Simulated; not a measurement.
Problem. Charge is removed step by step from the 5f7/2 level of Es2+, starting from [Rn] 5f(5/2: 6, 7/2: 5). Code: a radial shooting solver on a logarithmic mesh with Libxc functionals. Model: Dirac Kohn-Sham, BLYP, spin-unpolarised, spherical densities, finite nucleus; Fermi nuclear charge, rms radius 5.85 fm (estimated from 0.836 A^(1/3) + 0.57 fm). At the starting occupation the eigenvalue is -17.754 eV. Estimate the energy to remove one whole electron from this level, the eigenvalue at the end, and how far E(n) bends from a straight line.

Solution. Delta-SCF 24.895 eV; final eigenvalue -32.335 eV; the deviation from the straight line is -1.824 eV at 0.5 electron removed, the largest on the grid computed. Slater's transition state (half an electron removed) gives 24.821 eV. Integrating minus the eigenvalue over the occupation (Janak's theorem) gives 24.895 eV. The mean slope of the eigenvalue, de/dn, is 14.6 eV per electron. Ionisation energy of Es2+ in the NIST Atomic Spectra Database: 22.7 eV (semi-empirical).

Beside tabulated values, note that spin-unpolarised runs miss the spin-polarisation part of the exchange energy of open shells.

Run times: 5 timed runs behind this took 0.21 to 0.23 s of wall time each (median 0.21 s), on one thread (processor not recorded).
